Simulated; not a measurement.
Reaction (formal exchange of groups at a Te–C bond): `FC1([TeH])CO1` + `O[SiH](O)O` → `O[Si](O)(O)[TeH]` + `FC1CO1`

Isolated molecules relaxed with PBE0-D4/def2-TZVP; ΔE leaves out vibrations. CBS: MP2 limit from def2 TZ/QZ plus the TZ coupled-cluster correction, frozen cores. Functionals use def2-TZVPP. B3LYP here is the variant with VWN-RPA as its local correlation; programs differ in this. def2 core potentials past Kr. For Te outer-core shells are correlated without core-valence functions, which leaves a few kJ/mol of doubt a bond. One conformer a species, not always the lowest.

`FC1([TeH])CO1`:

Cartesian coordinates in Å:
```
F -1.360 0.999 0.263
C -0.245 0.276 0.012
Te 1.439 1.503 -0.470
C -0.108 -1.012 0.675
O -0.478 -0.868 -0.707
H 0.794 1.879 -1.949
H 0.873 -1.444 0.851
H -0.916 -1.335 1.325
```

`O[SiH](O)O`:

Cartesian coordinates in Å:
```
O -0.019 0.733 1.468
Si -0.043 -0.281 0.192
O 1.113 0.017 -0.934
O -1.460 -0.106 -0.601
H -0.317 1.633 1.325
H 0.140 -1.621 0.783
H 2.027 -0.127 -0.686
H -1.441 -0.249 -1.548
```

`O[Si](O)(O)[TeH]`:

Z-matrix (Å, degrees):
```
Si
O 1 1.636
O 1 1.629 2 114.7
O 1 1.631 2 107.0 3 117.5
Te 1 2.488 2 105.9 3 -119.1
H 2 0.959 1 117.2 3 59.7
H 3 0.960 1 116.1 2 94.8
H 4 0.958 1 117.8 2 56.5
H 5 1.656 1 91.5 2 165.7
```

`FC1CO1`:

Z-matrix (Å, degrees):
```
C
C 1 1.449
O 1 1.374 2 61.2
F 1 1.351 2 118.9 3 104.9
H 1 1.087 2 124.3 3 -105.1
H 2 1.086 1 118.0 3 -102.4
H 2 1.086 1 120.8 3 101.9
```

Is it downhill or uphill in electronic energy at CCSD(T)/CBS, and by how much? (Estimate.)

Computed: Downhill: ΔE = -101.8 kJ/mol.

What do these levels give: r2SCAN-D4, ωB97M-V, B2PLYP, PBE, B3LYP, MP2/def2-TZVPP, SCS-MP2/def2-TZVPP, CCSD/def2-TZVPP, HF/def2-QZVPP, MP2/def2-QZVPP, HF/CBS(def2), MP2/CBS(def2)? (Estimate.)

The program gave: r2SCAN-D4 -105.2, ωB97M-V -103.5, B2PLYP -100.4, PBE -101.6, B3LYP -99.2, MP2/def2-TZVPP -102.5, SCS-MP2/def2-TZVPP -98.3, CCSD/def2-TZVPP -102.0, HF/def2-QZVPP -111.8, MP2/def2-QZVPP -103.4, HF/CBS(def2) -111.7, MP2/CBS(def2) -104.7 kJ/mol.

Largest T1 diagnostic among the species: 0.012.

From PBE to PBE0 (25 % exact exchange), in def2-TZVPP and without D4, ΔE moves by −7.3 kJ/mol. In def2-TZVPP, CCSD(T) changes the Hartree–Fock value by +13.1 kJ/mol (the triples alone add +2.4 kJ/mol) and MP2 changes it by +10.2 kJ/mol.

Wall times of runs on species here (7 to 9 atoms): PBE0-D4/def2-TZVPP single point (4 runs), 2.6 to 4.5 s each on 2 to 4 threads; r2SCAN-D4/def2-TZVPP single point (4 runs), 3.4 to 6 s each on 2 to 4 threads; wB97M-V/def2-TZVPP single point (4 runs), 7.5 to 15 s each on 2 to 4 threads; MP2/def2-QZVPP single point (4 runs), 7.5 to 20 s each on 2 to 4 threads, plus one NVIDIA H100 GPU for one of the runs; CCSD(T)/def2-TZVPP single point (4 runs), 9.5 s to 2.9 min each on 2 to 4 threads, plus one NVIDIA H100 GPU for one of the runs; PBE0-D4/def2-TZVP vibrational analysis (3 runs), 90 s to 2 min each on 2 to 4 threads. They ran on AMD EPYC 7R13 or Arm Neoverse V1 (where recorded). Some hosts and some GPUs were shared, and the program was a development build.
